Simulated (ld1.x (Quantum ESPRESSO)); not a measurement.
# Scattering properties, ultrasoft potential for Se

```json
{"Element": "selenium", "Generator": "ld1.x (Quantum ESPRESSO) 7.5", "Type": "ultrasoft", "Functional": "PBE", "Relativity": "scalar-relativistic", "Frozen core": "[Ar]", "Valence charge": "16", "Reference configuration": "3d10 4s2 4p3.75 (charge +0.25)", "Partial waves": "4s (bound): rcut 1.10, rcutus 1.35 bohr; 4s channel at 2.8 Ry: rcut 1.10, rcutus 1.35 bohr; 4p (bound): rcut 1.30, rcutus 1.45 bohr; 4p channel at 0.45 Ry: rcut 1.30, rcutus 1.45 bohr; 3d (bound): rcut 1.05, rcutus 1.35 bohr; 3d channel at -2.35 Ry: rcut 1.05, rcutus 1.35 bohr", "Local potential": "all-electron potential smoothed inside 1.35 bohr (lloc = -1)", "Core correction": "Bessel-smoothed model core, default radius (core density twice the valence density)", "Augmentation charge": "PSQ, inside the norm-conserving radii"}
```

The phase is arctan(r·u′/u) with u = r·R(r), unwrapped; energies in Ry, scanned from -6 to 5 Ry. A pole is an energy at which the radial function vanishes at the test radius. The pseudo phase is shifted by a multiple of π to meet the all-electron one at the reference energy, and phase errors are pseudo minus all-electron; the curves can meet again beyond the range given. Levels narrower than the energy grid can be missing from the lists of poles.

Task: For each channel, where are the poles, and over which energies does the pseudopotential scatter like the atom?

Result:

| channel | radius (bohr) | reference energy (Ry) | poles, all-electron | poles, pseudo | unbroken range about the reference energy with phases within 0.05 rad | phase error 1 Ry above the reference energy (rad) |
| --- | --- | --- | --- | --- | --- | --- |
| s | 1.60 | -1.44 | 4.38 | 4.39 | below 0.5 | -0.001 |
| p | 1.60 | -0.63 | none | 3.18 | below 3.0 | +0.000 |
| d | 1.60 | -4.08 | -3.88 | -3.88 | the whole range | +0.000 |

Phases in the p channel:

```tsv
E (Ry)	all-electron	pseudo
-6.00	1.274	1.271
-5.74	1.265	1.262
-5.48	1.255	1.252
-5.22	1.244	1.242
-4.96	1.233	1.230
-4.70	1.220	1.218
-4.44	1.206	1.204
-4.18	1.190	1.189
-3.92	1.173	1.171
-3.66	1.153	1.152
-3.40	1.131	1.130
-3.14	1.106	1.105
-2.88	1.077	1.077
-2.62	1.044	1.043
-2.36	1.005	1.004
-2.10	0.958	0.958
-1.84	0.902	0.901
-1.58	0.833	0.833
-1.32	0.749	0.749
-1.06	0.643	0.643
-0.80	0.512	0.512
-0.54	0.349	0.349
-0.28	0.154	0.154
-0.02	-0.066	-0.066
0.24	-0.292	-0.292
0.50	-0.504	-0.504
0.76	-0.686	-0.687
1.02	-0.836	-0.837
1.28	-0.957	-0.958
1.54	-1.053	-1.055
1.80	-1.131	-1.134
2.06	-1.194	-1.199
2.32	-1.247	-1.255
2.58	-1.291	-1.304
2.84	-1.328	-1.356
3.10	-1.360	-1.452
3.36	-1.388	-4.391
3.62	-1.413	-4.504
3.88	-1.435	-4.542
4.14	-1.454	-4.568
4.40	-1.472	-4.588
4.66	-1.488	-4.606
4.92	-1.503	-4.622
```

Cost: the calculation behind this took 1.2 s of wall time on one thread (processor not recorded).
